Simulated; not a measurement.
Values are calculated unless marked as measured or tabulated.
All-electron atom: Sg in [Rn] 5f11.5 6d4 7s2 7p2.5 (fractional occupations, a model configuration).

Level of theory: scalar-relativistic Kohn-Sham, BLYP, spin-unpolarised, spherical densities, point nucleus (a radial shooting solver on a logarithmic mesh with Libxc functionals).

Energy parts (hartree):
| part | energy |
|---|---|
| total | -40532.2811 |
| kinetic | 51911.6554 |
| electron-nucleus | -106408.5523 |
| Hartree | 14579.7634 |
| exchange-correlation | -615.1476 |

Orbitals (lengths in bohr, moments of r in powers of bohr; r(max) is where P^2 peaks; r(90%) holds 90 % of the orbital's charge):
orbital  occ.  eigenvalue (hartree)  r(90%)   <1/r>      <r^2>    r(max)
1s          2             -6121.487  0.0204   165.8  0.0001685  0.006025
2s          2             -1214.281  0.0716   39.04   0.002473   0.03796
2p          6             -941.8246  0.0734   29.09   0.002455   0.03433
3s          2             -320.7682   0.174   14.05    0.01599    0.1090
3p          6             -247.5530   0.189   11.35    0.01854    0.1161
3d         10             -198.7481   0.179   10.31    0.01569   0.09578
4s          2             -89.24095   0.361   6.148    0.07188    0.2417
4p          6             -65.53852   0.403   5.115    0.08873    0.2667
4d         10             -46.94174   0.425   4.597    0.09568    0.2692
4f         14             -28.89147   0.421   4.251    0.08813    0.2282
5s          2             -22.40806   0.708   2.884     0.2837    0.4859
5p          6             -14.64833   0.818   2.398     0.3740    0.5509
5d         10              -8.03808   0.947   2.040     0.4878    0.6085
5f       11.5              -1.92542    1.25   1.580     0.7932    0.6934
6s          2              -4.05151    1.48   1.288      1.229    0.9813
6p          6              -2.03495    1.86   1.004      1.900     1.183
6d          4              -0.45835    2.81  0.6850      4.048     1.556
7s          2              -0.44313    3.72  0.4934      7.476     2.266
7p        2.5              -0.12429    5.83  0.3225      17.39     3.202

The highest occupied level is 7p at -3.382 eV. Summed over all electrons, <r^2> = 108.5 bohr^2, which gives a Langevin (diamagnetic) susceptibility term of -85.9 x 10^-6 cm^3/mol.

The run behind this took 0.19 s of wall time on one thread (processor not recorded).
